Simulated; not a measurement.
Relaxation of cis-Pt(CN)2(PF3)2 (P₂PtC₂N₂F₆) with RKS PBE-D4/def2-SVP.

```sh
$ dft run in.yaml --threads 6 --pin off --events-out ev --progress --plain --max-ram 7833MiB
```

```yaml
crystal:
  periodic: [false, false, false]
  atoms:
    - {symbol: Pt, position_ang: [0.592650, 0.591140, -0.011350]}
    - {symbol: C, position_ang: [2.541860, 0.692860, -0.053930]}
    - {symbol: N, position_ang: [3.684930, 0.657280, -0.071620]}
    - {symbol: C, position_ang: [0.698550, 2.540540, -0.003210]}
    - {symbol: N, position_ang: [0.665240, 3.683880, -0.003900]}
    - {symbol: P, position_ang: [-1.713870, 0.424760, 0.056290]}
    - {symbol: F, position_ang: [-2.803350, 1.448530, 0.541320]}
    - {symbol: F, position_ang: [-2.239550, -0.766980, 0.951070]}
    - {symbol: F, position_ang: [-2.495060, -0.012800, -1.238340]}
    - {symbol: P, position_ang: [0.420600, -1.715850, -0.035970]}
    - {symbol: F, position_ang: [1.431210, -2.818490, -0.518710]}
    - {symbol: F, position_ang: [-0.790610, -2.256490, -0.895110]}
    - {symbol: F, position_ang: [0.007400, -2.468370, 1.283460]}
basis:
  gaussian: {orbitals: def2-SVP}
hamiltonian: {xc: pbe, dispersion: d4}
scf: {lower_state_search: "off"}
output: {orbitals: {seedname: orbitals}}
relax: {f_tol: 0.03, max_steps: 70}
```

It took 100 s on 6 threads of Intel Xeon on a shared host.

Positions (Å) and forces (eV/Å) at steps 1, 2, 3, 4, 5, 6, 7, 8, 10, 11, 12, 13, 14, 15, 16, 17, 18, 19, 20, 22, 24 of 24:

```xyz
13
step=1 energy=-43135.0388 eV
Pt    0.593    0.591   -0.011   -0.832   -0.833    0.002
C     2.542    0.693   -0.054   -3.430   -0.190    0.040
N     3.685    0.657   -0.072    4.045   -0.056   -0.068
C     0.699    2.541   -0.003   -0.198   -3.420    0.025
N     0.665    3.684   -0.004   -0.047    4.036    0.001
P    -1.714    0.425    0.056   -0.761    0.179   -0.028
F    -2.803    1.449    0.541    0.183    1.234    0.386
F    -2.240   -0.767    0.951    0.300   -0.805    0.849
F    -2.495   -0.013   -1.238    0.206   -0.072   -1.198
P     0.421   -1.716   -0.036    0.172   -0.760    0.057
F     1.431   -2.818   -0.519    1.228    0.171   -0.417
F    -0.791   -2.256   -0.895   -0.818    0.288   -0.840
F     0.007   -2.468    1.283   -0.047    0.227    1.192
13
step=2 energy=-43135.5860 eV
Pt    0.530    0.529   -0.012   -0.236   -0.236    0.022
C     2.506    0.596   -0.059    0.328   -0.198    0.007
N     3.683    0.564   -0.080   -0.176    0.033   -0.007
C     0.601    2.505    0.004   -0.198    0.328   -0.019
N     0.572    3.682    0.006    0.033   -0.176    0.011
P    -1.772    0.484    0.050   -0.566    0.155    0.134
F    -2.746    1.634    0.549    0.481    0.318    0.041
F    -2.334   -0.681    0.974    0.098   -0.354    0.334
F    -2.556    0.105   -1.272    0.134   -0.017   -0.507
P     0.480   -1.774   -0.027    0.150   -0.570   -0.142
F     1.617   -2.761   -0.531    0.318    0.480   -0.052
F    -0.705   -2.350   -0.918   -0.362    0.091   -0.326
F     0.125   -2.532    1.317   -0.005    0.146    0.505
13
step=3 energy=-43135.7080 eV
Pt    0.495    0.494   -0.008   -0.343   -0.339   -0.018
C     2.484    0.524   -0.058    0.390    0.029   -0.006
N     3.663    0.499   -0.083   -0.425   -0.011    0.006
C     0.530    2.483    0.004    0.032    0.389    0.010
N     0.507    3.663    0.010   -0.012   -0.424   -0.001
P    -1.788    0.465    0.055   -0.725    0.935    0.209
F    -2.597    1.759    0.556    0.462   -0.604   -0.185
F    -2.447   -0.654    0.989    0.125    0.088   -0.119
F    -2.571    0.181   -1.302    0.114   -0.040    0.071
P     0.460   -1.790   -0.033    0.930   -0.737   -0.196
F     1.742   -2.612   -0.543   -0.604    0.472    0.185
F    -0.679   -2.465   -0.932    0.098    0.136    0.117
F     0.201   -2.545    1.345   -0.042    0.106   -0.072
13
step=4 energy=-43135.7609 eV
Pt    0.442    0.441   -0.009    0.059    0.057    0.010
C     2.432    0.472   -0.059    0.038   -0.013    0.018
N     3.607    0.447   -0.086   -0.005    0.002   -0.003
C     0.478    2.431    0.007   -0.015    0.037   -0.023
N     0.455    3.607    0.015    0.002   -0.004    0.004
P    -1.838    0.554    0.046   -0.342    0.245    0.199
F    -2.580    1.873    0.566    0.350   -0.561   -0.197
F    -2.524   -0.557    0.972   -0.021    0.156   -0.110
F    -2.626    0.308   -1.316    0.056    0.040    0.118
P     0.549   -1.840   -0.023    0.242   -0.351   -0.209
F     1.856   -2.594   -0.556   -0.560    0.357    0.206
F    -0.582   -2.539   -0.914    0.158   -0.022    0.109
F     0.329   -2.603    1.358    0.038    0.058   -0.122
13
step=5 energy=-43135.7831 eV
Pt    0.433    0.432   -0.009   -0.109   -0.109    0.012
C     2.423    0.464   -0.055    0.010    0.008    0.005
N     3.598    0.434   -0.080    0.012    0.006    0.001
C     0.470    2.422    0.002    0.008    0.010   -0.010
N     0.443    3.598    0.008    0.006    0.012   -0.001
P    -1.848    0.552    0.047   -0.160    0.131    0.058
F    -2.525    1.882    0.583    0.087   -0.159   -0.024
F    -2.603   -0.536    0.941    0.078    0.061   -0.071
F    -2.636    0.372   -1.323    0.053   -0.018    0.024
P     0.547   -1.849   -0.024    0.131   -0.164   -0.068
F     1.865   -2.539   -0.573   -0.161    0.089    0.028
F    -0.560   -2.619   -0.883    0.062    0.078    0.071
F     0.393   -2.613    1.363   -0.018    0.055   -0.025
13
step=6 energy=-43135.7917 eV
Pt    0.434    0.433   -0.008   -0.002   -0.003   -0.003
C     2.426    0.464   -0.034    0.025    0.007    0.005
N     3.602    0.440   -0.047    0.003   -0.005   -0.001
C     0.470    2.425   -0.018    0.006    0.025   -0.003
N     0.449    3.601   -0.026   -0.004    0.002    0.000
P    -1.838    0.546    0.029   -0.114   -0.080   -0.034
F    -2.531    1.818    0.660   -0.004    0.041    0.037
F    -2.591   -0.616    0.825    0.039    0.047   -0.029
F    -2.609    0.464   -1.360    0.040    0.006    0.022
P     0.542   -1.840   -0.006   -0.080   -0.113    0.040
F     1.800   -2.546   -0.649    0.040   -0.005   -0.039
F    -0.637   -2.604   -0.765    0.047    0.039    0.027
F     0.485   -2.585    1.399    0.005    0.039   -0.023
13
step=7 energy=-43135.7930 eV
Pt    0.430    0.429   -0.007    0.039    0.039   -0.003
C     2.425    0.458   -0.019    0.006    0.009    0.002
N     3.601    0.435   -0.022   -0.023   -0.009   -0.001
C     0.463    2.424   -0.033    0.009    0.007    0.000
N     0.444    3.600   -0.051   -0.009   -0.023    0.000
P    -1.841    0.548    0.014   -0.177   -0.124   -0.068
F    -2.530    1.784    0.724    0.003   -0.042   -0.021
F    -2.608   -0.663    0.726    0.069    0.163   -0.077
F    -2.593    0.560   -1.391    0.068    0.018    0.161
P     0.544   -1.842    0.010   -0.123   -0.174    0.076
F     1.764   -2.546   -0.712   -0.041    0.003    0.021
F    -0.682   -2.619   -0.665    0.163    0.069    0.072
F     0.582   -2.569    1.427    0.015    0.065   -0.162
13
step=8 energy=-43135.7952 eV
Pt    0.418    0.417   -0.008   -0.094   -0.094    0.008
C     2.409    0.446    0.001    0.021    0.053   -0.020
N     3.585    0.446    0.007    0.022   -0.035    0.007
C     0.451    2.408   -0.051    0.051    0.022    0.014
N     0.454    3.583   -0.079   -0.034    0.021   -0.005
P    -1.860    0.561    0.004    0.148    0.037    0.022
F    -2.531    1.775    0.767    0.013   -0.016    0.000
F    -2.651   -0.658    0.658   -0.052   -0.031   -0.003
F    -2.595    0.661   -1.398   -0.051   -0.014   -0.039
P     0.557   -1.861    0.019    0.036    0.148   -0.032
F     1.754   -2.548   -0.756   -0.016    0.013    0.001
F    -0.676   -2.661   -0.596   -0.031   -0.053    0.005
F     0.685   -2.570    1.432   -0.013   -0.050    0.041
13
step=10 energy=-43135.7979 eV
Pt    0.417    0.416   -0.008    0.006    0.005    0.003
C     2.412    0.444   -0.002    0.013    0.009   -0.002
N     3.588    0.423    0.006   -0.018   -0.010    0.001
C     0.449    2.410   -0.049    0.009    0.013    0.000
N     0.430    3.586   -0.078   -0.010   -0.018    0.000
P    -1.855    0.561   -0.004   -0.050   -0.022   -0.044
F    -2.521    1.758    0.788   -0.002   -0.007    0.003
F    -2.664   -0.671    0.609    0.022    0.040   -0.020
F    -2.585    0.700   -1.409    0.023   -0.004    0.054
P     0.557   -1.856    0.027   -0.021   -0.049    0.044
F     1.737   -2.538   -0.776   -0.006   -0.002   -0.002
F    -0.689   -2.672   -0.546    0.039    0.021    0.019
F     0.723   -2.561    1.442   -0.006    0.023   -0.055
13
step=11 energy=-43135.7985 eV
Pt    0.413    0.412   -0.007    0.012    0.013   -0.013
C     2.409    0.437    0.004    0.004    0.004    0.016
N     3.585    0.406    0.016   -0.013   -0.002   -0.003
C     0.441    2.407   -0.055    0.004    0.003   -0.010
N     0.413    3.583   -0.088   -0.002   -0.013    0.002
P    -1.857    0.566   -0.017   -0.103   -0.006   -0.014
F    -2.515    1.741    0.817    0.005   -0.034   -0.023
F    -2.680   -0.680    0.548    0.033    0.059   -0.030
F    -2.582    0.764   -1.418    0.052   -0.011    0.085
P     0.562   -1.858    0.039   -0.006   -0.102    0.026
F     1.719   -2.533   -0.805   -0.035    0.007    0.022
F    -0.696   -2.688   -0.486    0.061    0.036    0.027
F     0.786   -2.557    1.450   -0.012    0.046   -0.084
13
step=12 energy=-43135.7991 eV
Pt    0.411    0.410   -0.008   -0.003   -0.004    0.010
C     2.407    0.434    0.011    0.004    0.001   -0.004
N     3.582    0.403    0.027   -0.009   -0.002    0.002
C     0.439    2.405   -0.061    0.001    0.004   -0.001
N     0.410    3.580   -0.098   -0.002   -0.009    0.000
P    -1.859    0.568   -0.017   -0.083    0.019   -0.038
F    -2.518    1.729    0.835    0.018   -0.048   -0.025
F    -2.692   -0.685    0.517    0.032    0.054   -0.021
F    -2.571    0.797   -1.420    0.031   -0.013    0.076
P     0.564   -1.860    0.041    0.019   -0.083    0.031
F     1.707   -2.536   -0.823   -0.046    0.017    0.027
F    -0.701   -2.698   -0.454    0.053    0.031    0.021
F     0.820   -2.548    1.451   -0.015    0.032   -0.077
13
step=13 energy=-43135.7997 eV
Pt    0.408    0.407   -0.007    0.005    0.005   -0.006
C     2.403    0.431    0.016    0.009   -0.007   -0.002
N     3.579    0.398    0.035   -0.004   -0.001    0.001
C     0.436    2.401   -0.066   -0.007    0.009    0.004
N     0.405    3.577   -0.106   -0.001   -0.003   -0.001
P    -1.862    0.574   -0.023   -0.033   -0.005   -0.021
F    -2.522    1.717    0.853    0.017   -0.032   -0.020
F    -2.699   -0.688    0.480    0.005    0.032   -0.011
F    -2.568    0.836   -1.422    0.019   -0.006    0.048
P     0.570   -1.863    0.046   -0.004   -0.033    0.025
F     1.694   -2.541   -0.841   -0.034    0.019    0.021
F    -0.703   -2.705   -0.417    0.033    0.006    0.010
F     0.859   -2.543    1.452   -0.007    0.016   -0.048
13
step=14 energy=-43135.8005 eV
Pt    0.402    0.402   -0.007   -0.038   -0.037   -0.001
C     2.397    0.419    0.028    0.006    0.005    0.000
N     3.572    0.381    0.055    0.008   -0.001    0.001
C     0.424    2.395   -0.078    0.005    0.006    0.000
N     0.388    3.570   -0.125   -0.001    0.008   -0.001
P    -1.868    0.580   -0.036   -0.035    0.016   -0.021
F    -2.518    1.688    0.893    0.012   -0.056   -0.039
F    -2.727   -0.694    0.394    0.020    0.061   -0.024
F    -2.555    0.927   -1.427    0.025   -0.023    0.083
P     0.577   -1.868    0.059    0.018   -0.038    0.022
F     1.664   -2.537   -0.881   -0.060    0.015    0.043
F    -0.707   -2.732   -0.330    0.065    0.022    0.023
F     0.951   -2.531    1.455   -0.025    0.023   -0.085
13
step=15 energy=-43135.8010 eV
Pt    0.401    0.400   -0.008   -0.013   -0.013    0.006
C     2.396    0.419    0.030    0.009   -0.003   -0.002
N     3.571    0.380    0.058    0.000    0.000    0.001
C     0.423    2.394   -0.080   -0.004    0.009   -0.001
N     0.387    3.569   -0.128    0.000    0.000    0.000
P    -1.868    0.581   -0.039   -0.045   -0.004   -0.029
F    -2.521    1.676    0.903    0.013   -0.045   -0.032
F    -2.729   -0.698    0.371    0.021    0.063   -0.019
F    -2.550    0.946   -1.427    0.024   -0.018    0.075
P     0.578   -1.868    0.062   -0.004   -0.047    0.025
F     1.652   -2.540   -0.891   -0.045    0.013    0.034
F    -0.711   -2.734   -0.306    0.065    0.021    0.019
F     0.970   -2.526    1.454   -0.020    0.024   -0.077
13
step=16 energy=-43135.8020 eV
Pt    0.398    0.397   -0.006    0.014    0.015   -0.026
C     2.395    0.414    0.034    0.005   -0.007    0.009
N     3.570    0.373    0.065   -0.012    0.002   -0.002
C     0.419    2.393   -0.084   -0.006    0.005    0.003
N     0.380    3.567   -0.135    0.002   -0.012    0.000
P    -1.868    0.583   -0.048   -0.056   -0.013   -0.010
F    -2.521    1.649    0.924    0.000   -0.020   -0.016
F    -2.740   -0.703    0.315    0.022    0.047   -0.010
F    -2.540    0.994   -1.427    0.020   -0.005    0.041
P     0.579   -1.868    0.070   -0.015   -0.053    0.030
F     1.625   -2.541   -0.910   -0.020    0.004    0.012
F    -0.715   -2.744   -0.251    0.048    0.026    0.005
F     1.017   -2.514    1.453   -0.003    0.011   -0.036
13
step=17 energy=-43135.8027 eV
Pt    0.390    0.390   -0.011    0.035    0.034    0.058
C     2.388    0.402    0.042   -0.006   -0.003   -0.007
N     3.563    0.356    0.081   -0.012    0.004    0.000
C     0.406    2.386   -0.094   -0.004   -0.009   -0.019
N     0.362    3.560   -0.149    0.004   -0.010    0.004
P    -1.873    0.591   -0.061   -0.098    0.029   -0.042
F    -2.525    1.613    0.962    0.027   -0.074   -0.068
F    -2.765   -0.701    0.219    0.030    0.056    0.003
F    -2.521    1.085   -1.425    0.027   -0.013    0.089
P     0.589   -1.873    0.086    0.046   -0.103    0.025
F     1.589   -2.543   -0.947   -0.063    0.017    0.071
F    -0.710   -2.766   -0.155    0.042    0.019    0.003
F     1.108   -2.500    1.450   -0.029    0.054   -0.117
13
step=18 energy=-43135.8038 eV
Pt    0.389    0.388   -0.008   -0.003   -0.005    0.016
C     2.385    0.399    0.047   -0.007    0.002    0.000
N     3.560    0.353    0.087    0.002    0.001    0.000
C     0.403    2.383   -0.098    0.002   -0.010   -0.006
N     0.359    3.557   -0.156    0.001    0.005    0.001
P    -1.876    0.593   -0.065    0.064   -0.029   -0.048
F    -2.525    1.597    0.973   -0.037    0.010    0.017
F    -2.771   -0.700    0.188   -0.009    0.009    0.008
F    -2.515    1.115   -1.420   -0.009    0.007    0.017
P     0.591   -1.876    0.089   -0.033    0.062    0.004
F     1.573   -2.545   -0.956    0.001   -0.033   -0.005
F    -0.709   -2.772   -0.124    0.015   -0.006   -0.005
F     1.136   -2.492    1.445    0.013   -0.014    0.002
13
step=19 energy=-43135.8043 eV
Pt    0.388    0.387   -0.004   -0.003   -0.003   -0.050
C     2.384    0.398    0.053   -0.003   -0.002    0.014
N     3.559    0.351    0.095    0.002    0.001   -0.003
C     0.402    2.382   -0.103    0.000   -0.001    0.010
N     0.357    3.555   -0.167    0.001    0.002   -0.002
P    -1.876    0.595   -0.075   -0.015   -0.020   -0.016
F    -2.532    1.563    0.995   -0.014   -0.027   -0.032
F    -2.774   -0.707    0.128    0.016    0.059   -0.004
F    -2.506    1.164   -1.416    0.017   -0.015    0.064
P     0.592   -1.876    0.096   -0.026   -0.012    0.043
F     1.540   -2.555   -0.977   -0.033   -0.003    0.031
F    -0.715   -2.775   -0.065    0.064    0.022   -0.005
F     1.184   -2.481    1.439   -0.007   -0.001   -0.052
13
step=20 energy=-43135.8049 eV
Pt    0.388    0.387   -0.007   -0.009   -0.007    0.017
C     2.383    0.398    0.056    0.005   -0.003   -0.001
N     3.558    0.352    0.100    0.000    0.001   -0.001
C     0.402    2.381   -0.107   -0.002    0.007   -0.006
N     0.357    3.555   -0.171    0.000   -0.002    0.002
P    -1.876    0.594   -0.080   -0.025   -0.011   -0.014
F    -2.540    1.538    1.007    0.004   -0.038   -0.041
F    -2.776   -0.712    0.088    0.021    0.062   -0.001
F    -2.496    1.194   -1.411    0.003   -0.010    0.048
P     0.592   -1.876    0.104   -0.015   -0.022    0.015
F     1.513   -2.559   -0.990   -0.026   -0.006    0.032
F    -0.719   -2.775   -0.024    0.061    0.019    0.003
F     1.215   -2.476    1.434   -0.016    0.010   -0.054
13
step=22 energy=-43135.8058 eV
Pt    0.385    0.384   -0.008   -0.019   -0.011    0.005
C     2.381    0.393    0.064    0.000    0.006   -0.003
N     3.556    0.347    0.110   -0.001   -0.002    0.000
C     0.396    2.378   -0.115    0.010    0.000    0.001
N     0.352    3.552   -0.181   -0.002   -0.001    0.000
P    -1.877    0.596   -0.094   -0.028    0.020   -0.009
F    -2.553    1.483    1.033    0.009   -0.016   -0.016
F    -2.785   -0.711   -0.005    0.016    0.019   -0.005
F    -2.480    1.270   -1.396    0.004   -0.016    0.024
P     0.593   -1.877    0.117    0.027   -0.026    0.006
F     1.460   -2.574   -1.012   -0.015    0.006    0.014
F    -0.716   -2.784    0.067    0.018    0.019    0.005
F     1.288   -2.457    1.419   -0.017    0.002   -0.022
13
step=24 energy=-43135.8060 eV
Pt    0.384    0.384   -0.007    0.004    0.000   -0.003
C     2.381    0.394    0.066    0.000    0.002    0.002
N     3.555    0.348    0.112    0.000   -0.001    0.000
C     0.397    2.378   -0.116    0.000   -0.001   -0.001
N     0.353    3.552   -0.184   -0.001    0.000    0.000
P    -1.877    0.596   -0.100   -0.019    0.003    0.001
F    -2.559    1.458    1.042    0.005   -0.006   -0.009
F    -2.782   -0.714   -0.042    0.009    0.015   -0.006
F    -2.477    1.295   -1.391    0.005   -0.012    0.016
P     0.594   -1.876    0.123   -0.001   -0.019   -0.002
F     1.435   -2.582   -1.020   -0.006    0.007    0.010
F    -0.719   -2.778    0.104    0.015    0.007    0.005
F     1.313   -2.453    1.413   -0.010    0.004   -0.013
```

In the def2 sets Pt takes a core potential; there is no spin–orbit coupling.
